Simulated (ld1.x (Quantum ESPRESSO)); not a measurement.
# Scattering properties, RRKJ potential for Cs (Z = 55)

ld1.x (Quantum ESPRESSO) 7.5 input, shortened:

```
&input
   title='Cs', zed=55., rel=1, dft='PW91', iswitch=3,
   config='[Xe] 5d0 6s1 6p0'
 /
 &inputp
   pseudotype=2, tm=.false., rho0=0.001, lloc=-2, rcloc=1.50,
   nlcc=.true., new_core_ps=.true.
 /
3
5S  1  0   2.00   0.00  1.85  1.85  0.0
5P  2  1   6.00   0.00  3.45  3.45  0.0
5D  3  2   0.00   0.00  3.65  3.65  0.0
 &test
   configts(1)='5s2 5p6 5d0 6s1 6p0'
 /
```

Occupied shells without a wave of their own: 6s. They enter only through the test configuration that unscreens the potential, and ld1.x also counts them in the model core charge.

The phase is arctan(r·u′/u) with u = r·R(r), unwrapped; energies in Ry, scanned from -4 to 5 Ry. A pole is an energy at which the radial function vanishes at the test radius. The pseudo phase is shifted by a multiple of π to meet the all-electron one at the reference energy, and phase errors are pseudo minus all-electron; the curves can meet again beyond the range given. Levels narrower than the energy grid can be missing from the lists of poles.

Problem. For each channel, where are the poles, and over which energies does the pseudopotential scatter like the atom?

Solution.

| channel | radius (bohr) | reference energy (Ry) | poles, all-electron | poles, pseudo | unbroken range about the reference energy with phases within 0.05 rad | phase error 1 Ry above the reference energy (rad) |
| --- | --- | --- | --- | --- | --- | --- |
| s | 3.95 | -1.97 | -1.95, 1.31 | -1.95, 1.10, 2.30 | below -0.2 | -0.001 |
| p | 3.95 | -1.00 | -0.92, 2.08 | -0.92, 1.69, 4.13 | below 0.2 | -0.016 |
| d | 3.95 | -0.03 | 0.50, 3.53 | 0.50, 3.42 | below 4.3 | +0.000 |

ld1.x takes every shell without a wave as core, so the model core holds the 6s electrons as well and exchange and correlation see them twice. This cancels in the reference configuration, but the file is broken for other ones, and its errors say nothing about a proper core correction.

Phases in the p channel:

```tsv
E (Ry)	all-electron	pseudo
-4.00	1.438	1.438
-3.52	1.428	1.428
-3.04	1.416	1.416
-2.56	1.398	1.398
-2.08	1.373	1.372
-1.60	1.322	1.322
-1.12	0.867	0.865
-0.64	-1.763	-1.765
-0.16	-1.923	-1.931
0.32	-2.371	-2.465
0.80	-4.060	-4.221
1.28	-4.529	-4.597
1.76	-4.661	-4.728
2.24	-4.734	-4.851
2.72	-4.796	-5.375
3.20	-4.877	-7.599
3.68	-5.063	-7.786
4.16	-6.297	-7.857
4.64	-7.528	-7.913
```

Run time: the calculation behind this took 1.7 s on one thread (processor not recorded).
